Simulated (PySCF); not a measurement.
Two-component Hartree-Fock for Db⁹²⁺ (dubnium, charge +92)

Start: [Ne] 3s2 3p1; 3p1/2 filled at m_j = +1/2. Calculated with PySCF 2.14 in an uncontracted even-tempered set (17 s from 44 bohr⁻², ratio 2.4; 15 p from 57 bohr⁻², ratio 2.4; 4 d from 180 bohr⁻², ratio 2.6; 4 f from 270 bohr⁻², ratio 2.6): generalised Hartree-Fock with the X2C-1e Hamiltonian and a Gaussian nucleus; one run each with spin-orbit coupling (SO) switched off, then screened by Boettger's factors.

```csv
spinor shell,electrons,"ε, spin-free (eV)","ε, screened SO (eV)",weight of nominal j (screened SO),"rms radius, screened SO (bohr)"
1s1/2,2,-171940.2,-171749.0,1.000,0.0122
2s1/2,2,-41671.8,-41608.3,1.000,0.0494
2p1/2,2,-34834.0,-40716.8,1.000,0.0407
2p3/2,4,-34834.0,-32978.4,1.000,0.0517
3s1/2,2,-16718.7,-16699.6,1.000,0.121
3p1/2,1,-14820.2,-16426.3,1.000,0.113
```

| quantity | spin-free | screened SO |
| --- | --- | --- |
| E (hartree) | -26595.76486 | -26825.16833 |
| M_J | 1/2 | 1/2 |
| ⟨J²⟩ | 1.106 | 0.750 |
| ⟨L²⟩ | 2.000 | 2.138 |
| ⟨S²⟩ | 0.750 | 0.888 |

Each row is a mean over spinors that exchange with the open shell spreads, by up to 42.796 eV (2p1/2).

Breit and QED terms are absent; they matter most for the inner s and p1/2 levels.

Densities and radii are taken from the X2C orbitals without a picture-change correction, which distorts them close to the nucleus.

Without spin-orbit coupling the j labels of p, d and f shells carry no meaning; the spin-free column gives the mean over the occupied spinors of each nl shell, and its ⟨J²⟩ belongs to a mixture of degenerate components.
